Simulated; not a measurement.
Neutral copernicium, configuration [Rn] 5f14 6d10 7s2 (a chosen configuration; the ground configuration is not known). Calculated with a radial shooting solver on a logarithmic mesh with Libxc functionals: non-relativistic Kohn-Sham, LDA (Slater exchange, Perdew-Wang correlation), spin-polarised, spherical densities, point nucleus; relativity is left out, which matters for an element this heavy.

Normalised radial functions P(r) = r R(r), r in bohr:

```
   r/bohr * 6p (the largest magnitude, 1.08, reaches the edge; | marks zero)
 0.002233                             *
 0.002621                             *
 0.003076                             *
 0.003609                             *
 0.004236                             |*
 0.004971                             |*
 0.005833                             |*
 0.006845                             |*
 0.008033                             | *
 0.009427                             | *
  0.01106                             |  *
  0.01298                             |  *
  0.01523                             |   *
  0.01788                             |    *
  0.02115                             |    *
  0.02482                             |     *
  0.02912                             |     *
  0.03418                             |    *
  0.04011                             |   *
  0.04707                             | *
  0.05523                            *|
  0.06481                         *   |
  0.07606                       *     |
  0.08926                     *       |
   0.1047                      *      |
   0.1229                         *   |
   0.1442                             *
   0.1693                             |     *
   0.1986                             |         *
   0.2331                             |         *
   0.2758                             |     *
   0.3236                           * |
   0.3798                   *         |
   0.4457              *              |
    0.523                *            |
   0.6137                        *    |
   0.7202                             |     *
   0.8452                             |                *
   0.9918                             |                        *
    1.164                             |                          *
    1.366                             |                       *
    1.603                             |                  *
    1.881                             |            *
    2.207                             |      *
     2.59                             |   *
     3.04                             | *
    3.596                             |*
     4.22                             *
    4.952                             *
    5.811                             *
    6.819                             *
    8.003                             *
    9.391                             *
    11.02                             *
```

6p: eigenvalue -52.785 eV, 4 radial nodes at r = 0.0529, 0.143, 0.313, 0.664 bohr, <r> = 1.26 bohr, 90 % of the charge inside 1.80 bohr.

Timing: the run behind this took 0.52 s (wall time) on one thread (processor not recorded).
